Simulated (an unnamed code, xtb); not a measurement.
Reaction R1 + R2 → P1, each structure at its B3LYP-D3(BJ)/def2-SVP stationary point, reached from a drawn start (curvature not checked).
P1, CH3F3O4S (SMILES O.O=S(=O)(O)C(F)(F)F) (charge 0, multiplicity 1, Z-matrix in Å and degrees):
```
S
O 1 1.4442
O 1 1.4654 2 122.65
O 1 1.5876 2 109.75 3 -130.99
H 4 1.0226 1 107.68 2 162.29
O 5 1.5798 4 163.09 1 -1.25
H 6 0.9689 5 109.95 4 83.50
H 6 0.9761 7 104.26 5 100.53
C 1 1.8705 2 107.66 4 -107.40
F 9 1.3219 1 110.77 2 51.56
F 9 1.3237 10 109.88 1 121.16
F 9 1.3419 10 109.06 11 119.43
```
R1: CHF3O3S (SMILES O=S(=O)(O)C(F)(F)F), charge 0, multiplicity 1.
R2, H2O (SMILES O) (charge 0, multiplicity 1):
```xyz
3

O      0.0000     0.0000     0.4007
H      0.0000     0.7570    -0.2004
H      0.0000    -0.7570    -0.2004
```

P less R. No zero-point or thermal terms. One arrangement of each flexible species, with no search for the lowest. No counterpoise correction.

Frozen-core correlation throughout. CBS: X⁻³ extrapolation of the correlation energy, Hartree–Fock from the larger set.

Programs: the unnamed code with Gaussian orbitals; xtb for the GFN methods. No computed number here is a measurement.

### Question
What is the computed reaction energy (MP2/CBS(aug-cc-pV(T+d)Z, aug-cc-pV(Q+d)Z) + ΔCCSD(T)/aug-cc-pV(D+d)Z)?

### Answer
-55 kJ/mol

### Question
What reaction energy does GFN1-xTB give?

### Answer
-54 kJ/mol

### Question
Predict the reaction energy from MP2/aug-cc-pV(T+d)Z.

### Answer
-55 kJ/mol
